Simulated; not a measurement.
Trial structure: Boric acid (intended: SMILES OB(O)O), reference geometry (rough xTB geometry).

```xyz
7

O     -1.2149    -0.9670    -0.0604
B     -0.0945    -0.2157    -0.0157
O     -0.2280     1.1443     0.1126
O      1.0983    -0.8592    -0.1002
H     -2.0183    -0.4529     0.0113
H      0.5758     1.6596     0.1581
H      1.8815    -0.3092    -0.1055
```
Charge 0, spin multiplicity 1.

The numbers are results of PBE/def2-TZVP, restricted, not measurements.

After 6 energy evaluations the energy has fallen by 1.06 kcal/mol and the intended bonds are there. The end point (Cs): minimum.

Final geometry:
```xyz
7

O     -1.2221    -0.9881    -0.0617
B     -0.0920    -0.2098    -0.0181
O     -0.2454     1.1640     0.1224
O      1.1095    -0.8803    -0.1200
H     -2.0221    -0.4445     0.0160
H      0.5802     1.6700     0.1492
H      1.8919    -0.3114    -0.0876
```

Another start of this set ends 4.36 kcal/mol lower at this level (same bonds; that end against this one: another conformation or arrangement; C3h). Bonds are judged by distance (1.2 times the sum of covalent radii, 1.32 for bridging hydrogen, 1.5 where pieces are held stiffly; atoms across a flat four-ring of two O, N, S or halogen bridges, and doubly bridged s-block atoms, are not joined).
